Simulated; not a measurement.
Total energies of Mo2(O2CCF3)4 (Mo₂C₈O₈F₁₂) from the program at PBE0-D4/def2-TZVP, gas phase (1 Eh = 27.2114 eV = 2625.5 kJ/mol). The reference geometry is relaxed at PBE-D4/def2-SVP.

```xyz
30

Mo   -0.5499   -0.0580   -0.9012
Mo    0.4989    0.0120    0.9299
O    -2.3326    0.5102    0.0210
C    -2.2822    0.7139    1.2792
C    -3.5538    1.2061    1.9916
F    -3.5640    2.5572    1.9876
F    -4.6524    0.7677    1.3610
F    -3.5789    0.7818    3.2635
O    -1.2168    0.5839    1.9687
O    -1.0436   -2.0646   -0.6195
C    -0.6206   -2.6092    0.4538
C    -0.9070   -4.1046    0.6742
F    -0.9661   -4.3888    1.9831
F    -2.0647   -4.4560    0.0961
F     0.0893   -4.8296    0.1199
O     0.0725   -1.9905    1.3280
O     1.1676   -0.6239   -1.9410
C     2.2339   -0.7502   -1.2524
C     3.5401   -1.0968   -1.9878
F     3.2898   -1.8442   -3.0725
F     4.3776   -1.7624   -1.1797
F     4.1392    0.0481   -2.3816
O     2.2831   -0.5498    0.0065
O    -0.1251    1.9457   -1.2982
C     0.5638    2.5656   -0.4218
C     0.9549    4.0278   -0.6979
F     0.0451    4.6233   -1.4817
F     1.0619    4.7136    0.4497
F     2.1496    4.0520   -1.3277
O     0.9904    2.0196    0.6493
```

| state | geometry | energy (Eh) |
| --- | --- | --- |
| charge 0 singlet | reference | -2240.37842 |
| charge 1 doublet | reference | -2240.07893 |
| charge -1 doublet | reference | -2240.43565 |
| free Mo atom (septet) | – | -68.10433 |
| free O atom (triplet) | – | -75.01860 |
| free C atom (triplet) | – | -37.80537 |
| free F atom (doublet) | – | -99.67617 |

In the def2 sets Mo takes a core potential; there is no spin–orbit coupling. Single mean-field runs in def2-TZVP are fitted with def2-universal-jkfit.

Work out the vertical ionisation energy to the doublet.

E(charge 1 doublet) − E(charge 0 singlet) = -2240.07893 − (-2240.37842) = 0.29949 Eh = 8.15 eV. For comparison, −ε of the highest occupied level is 6.69 eV at this level, 1.46 eV less.

Work out the vertical electron affinity, to the doublet.

E(charge 0 singlet) − E(charge -1 doublet) = -2240.37842 − (-2240.43565) = 0.05723 Eh = 1.56 eV. The basis lacks diffuse functions, which makes affinities too small.

Give the fundamental gap IE − EA, the Mulliken electronegativity (IE + EA)/2 and the hardness (IE − EA)/2.

From the values in Eh: IE − EA = 0.29949 − 0.05723 = 0.24226 Eh = 6.59 eV; (IE + EA)/2 = 4.85 eV; (IE − EA)/2 = 3.30 eV. The HOMO–LUMO gap of the same run is 3.77 eV, 2.82 eV smaller than the fundamental gap.

What is the binding energy per atom against free atoms?

Atoms: 2 × (-68.10433) + 8 × (-75.01860) + 8 × (-37.80537) + 12 × (-99.67617) = -2234.91446 Eh. Binding: -2234.91446 − (-2240.37842) = 5.46396 Eh = 148.68 eV, or 4.96 eV for each of 30 atoms (no zero-point energy, no counterpoise term).

The restricted singlet is unstable towards broken spin symmetry in Hartree–Fock (as tested in another run); at PBE0-D4/def2-TZVP this wasn't settled.

Cost: 3 timed runs behind this (PBE0-D4/def2-TZVP single point; inputs of 30 atoms) took 15 to 29 s of wall time each, on one NVIDIA H100 GPU, with 2 threads of AMD EPYC 7R13. Launch command: `dft run in.yaml --threads 2 --pin off --events-out ev --progress --plain --max-ram 32768MiB --backend cuda --devices 0, --max-vram 18GiB`. The hosts and some GPUs were shared with other jobs. The program was a development build.
